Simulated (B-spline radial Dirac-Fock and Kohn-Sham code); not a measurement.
**Subshell photoionisation cross sections of Bk⁷⁺ against photon energy**

System: Bk⁷⁺, configuration [Rn] 5f4.

Level of theory: the independent-particle Dirac-Slater model, thresholds from Dirac-Fock; a radial finite-basis atomic code. Values are in kb per electron; a dash marks an energy below the computed threshold.

| hν (eV) | 2s | 3p1/2 | 4p3/2 | 5f7/2 | 6s |
| --- | --- | --- | --- | --- | --- |
| 145 | – | – | – | 320 | – |
| 175 | – | – | – | 79.2 | 25.9 |
| 234 | – | – | – | 9.47 | 18.5 |
| 302 | – | – | – | 27.6 | 13.4 |
| 359 | – | – | – | 39.0 | 11.0 |
| 670 | – | – | – | 32.7 | 4.76 |
| 834 | – | – | – | 23.8 | 3.56 |
| 1500 | – | – | 29.4 | 7.07 | 1.49 |
| 3640 | – | – | 7.98 | 0.575 | 0.360 |
| 5690 | – | – | 3.51 | 0.128 | 0.170 |
| 12600 | – | 2.79 | 0.657 | 0.00626 | 0.0407 |
| 14800 | – | 2.07 | 0.453 | 0.00325 | 0.0300 |
| 16500 | – | 1.68 | 0.350 | 0.00207 | 0.0243 |
| 30200 | 1.43 | 0.457 | 0.0766 | 0.000155 | 0.00725 |
| 32400 | 1.26 | 0.388 | 0.0635 | 0.000114 | 0.00627 |
| 32700 | 1.24 | 0.380 | 0.0620 | 0.000109 | 0.00615 |
| 39700 | 0.861 | 0.239 | 0.0367 | 4.59e-05 | 0.00409 |
| 48900 | 0.570 | 0.143 | 0.0206 | 1.80e-05 | 0.00261 |
| 101000 | 0.119 | 0.0219 | 0.00250 | 6.75e-07 | 0.000508 |
| 104000 | 0.111 | 0.0202 | 0.00230 | 5.92e-07 | 0.000475 |
| 147000 | 0.0495 | 0.00799 | 0.000812 | 1.27e-07 | 0.000210 |
| 153000 | 0.0451 | 0.00717 | 0.000720 | 1.07e-07 | 0.000191 |

At 153000 eV the multipoles beyond E1 give 17.0 % of 2s, 37.6 % of 3p1/2, 43.4 % of 4p3/2, 80.5 % of 5f7/2, 18.9 % of 6s.

Run: 16 s of CPU time on 1 thread of Neoverse-N1 (shared host), peak memory 0.41 GiB.
